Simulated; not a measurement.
Cost and result up the ladder for Co2(CO)6(mu-HCCCl) (C₈HClCo₂O₆) (18 atoms). Charge 0, multiplicity 1. Geometry: PBE-D4/def2-SVP.

```xyz
18

Co    0.177   -0.937    0.789
C     0.345   -2.695    0.914
O     0.456   -3.844    0.983
C    -1.197   -0.653    1.919
O    -2.093   -0.479    2.628
C     1.661   -0.404    1.675
O     2.622   -0.067    2.222
Co   -0.131    1.024   -0.683
C    -0.316    1.631   -2.336
O    -0.433    2.016   -3.420
C    -1.584    1.745    0.102
O    -2.530    2.191    0.594
C     1.273    2.019   -0.125
O     2.182    2.641    0.222
C     0.691   -0.708   -1.087
H     1.520   -1.050   -1.716
C    -0.663   -0.823   -0.958
Cl   -1.979   -1.605   -1.725
```

The program on 2 threads of AMD EPYC 7R13 on a shared host and a share (18 GiB) of an NVIDIA H100 80GB HBM3. Times are rough, and most runs start from the orbitals of an earlier one. No level here is sound enough to serve as a yardstick. Binding counts from free atoms at the same level (Co quartet, C triplet, O triplet, H doublet, Cl doublet; other spins of the atoms weren't run), without zero-point energy or a counterpoise term.

Single mean-field runs in def2-TZVP are fitted with def2-universal-jkfit.

Run but left out: MP2/def2-TZVP, CCSD(T)/def2-SVP (restricted singlet, unstable towards broken spin symmetry).

```json
{"level": "revPBE-D4/def2-TZVP", "functions": "567", "binding energy per atom (eV)": "5.55", "remarks": "restricted SCF unstable in HF"}
{"level": "CAM-B3LYP-D4/def2-TZVP", "functions": "567", "binding energy per atom (eV)": "5.18", "remarks": "restricted SCF unstable in HF"}
{"level": "PBE0-D4/def2-SVP", "functions": "281", "binding energy per atom (eV)": "5.36", "remarks": "restricted SCF unstable in HF"}
{"level": "PBE-D4/def2-SVP", "functions": "281", "binding energy per atom (eV)": "5.95", "remarks": "restricted SCF unstable in HF"}
{"level": "PBE0-D4/def2-TZVP (with forces)", "functions": "567", "binding energy per atom (eV)": "5.26", "remarks": "restricted SCF unstable in HF"}
{"level": "r2SCAN-D4/def2-TZVP", "functions": "567", "binding energy per atom (eV)": "5.45", "remarks": "restricted SCF unstable in HF"}
{"level": "LDA (SPW92)/def2-TZVP (with forces)", "functions": "567", "binding energy per atom (eV)": "6.62", "remarks": "restricted SCF unstable in HF"}
{"level": "PBE-D4/def2-TZVP", "functions": "567", "binding energy per atom (eV)": "5.78", "remarks": "–"}
```

(1) Estimate how long each takes.

Answers

(1) PBE0-D4/def2-SVP 2.1 s; PBE-D4/def2-SVP 2.2 s; revPBE-D4/def2-TZVP 2.3 s; PBE-D4/def2-TZVP 2.6 s; PBE0-D4/def2-TZVP (with forces) 3.1 s; LDA (SPW92)/def2-TZVP (with forces) 3.2 s; r2SCAN-D4/def2-TZVP 3.3 s; CAM-B3LYP-D4/def2-TZVP 4 s. On shared hardware such times vary by a factor of up to 3.
